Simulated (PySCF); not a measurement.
# Rf⁷³⁺: fine-structure interval

Rf⁷³⁺ [Ar] 3d10 4s2 4p1 [4p1/2^1, M_J = 1/2] → Rf⁷³⁺ [Ar] 3d10 4s2 4p1 [4p3/2^1, M_J = 3/2], as a difference of total energies. Calculation: PySCF 2.14, in an uncontracted even-tempered set (15 s from 16 bohr⁻², ratio 2.8; 14 p from 20 bohr⁻², ratio 2.8; 8 d from 36 bohr⁻², ratio 2.8; 4 f from 80 bohr⁻², ratio 3); the two-component X2C-1e Hamiltonian. Correlated levels: [Ne] frozen; the 64 highest virtual spinors dropped. "Screened" scales the spin-orbit matrix elements by Boettger's factors to mimic the two-electron term; Breit and QED terms are absent.

```
                    method  fine-structure interval (cm⁻¹)
 GHF (screened spin-orbit)                         4984400
GMP2 (screened spin-orbit)                         4979900
     GHF (bare spin-orbit)                         5111300
```
